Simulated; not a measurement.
The numbers below are computed, except where a source is named.
Sr4+, configuration [Ar] 3d9.5 4s2 4p4 4d0.5 (fractional occupations, a model configuration). Code: a radial shooting solver on a logarithmic mesh with Libxc functionals. Model: Dirac Kohn-Sham, LDA (Slater exchange, Perdew-Wang correlation), spin-unpolarised, spherical densities, finite nucleus; open shells are shared between the two j in proportion to 2j + 1; Fermi nuclear charge, rms radius 4.224 fm.

Normalised radial functions P(r) = r R(r) (large component), r in bohr:

r,3d3/2,4d5/2,5p1/2
0.006275,0.0003,0.0001,0.0057
0.008303,0.0007,0.0002,0.0090
0.01099,0.0014,0.0004,0.0143
0.01465,0.0032,0.0009,0.0227
0.01939,0.0067,0.0020,0.0351
0.02586,0.0145,0.0044,0.0534
0.03421,0.0298,0.0092,0.0775
0.04527,0.0599,0.0186,0.1065
0.06038,0.1183,0.0370,0.1365
0.07989,0.2188,0.0687,0.1546
0.1066,0.3870,0.1216,0.1434
0.141,0.6253,0.1955,0.0851
0.1865,0.9223,0.2842,-0.0240
0.2488,1.2256,0.3638,-0.1581
0.3292,1.4131,0.3842,-0.2391
0.4391,1.3925,0.2954,-0.1900
0.5809,1.1477,0.0803,0.0056
0.7686,0.7701,-0.2327,0.2588
1.025,0.3941,-0.5655,0.3965
1.356,0.1498,-0.7762,0.2549
1.809,0.0364,-0.7761,-0.1551
2.394,0.0054,-0.5732,-0.5578
3.167,0.0004,-0.2984,-0.6656
4.224,0.0000,-0.0964,-0.4418
5.589,0.0000,-0.0181,-0.1679
7.455,0.0000,-0.0015,-0.0310
9.864,0.0000,0.0000,-0.0026

3d3/2: eigenvalue -186.69 eV, 0 radial nodes, <r> = 0.489 bohr, 90 % of the charge inside 0.790 bohr. 4d5/2: eigenvalue -38.715 eV, 1 radial node at r = 0.628 bohr, <r> = 1.82 bohr, 90 % of the charge inside 2.74 bohr. 5p1/2 (empty): eigenvalue -26.318 eV, 3 radial nodes at r = 0.177, 0.577, 1.64 bohr, <r> = 3.14 bohr, 90 % of the charge inside 4.46 bohr.

The run behind this took 0.17 s of wall time on one thread (processor not recorded).
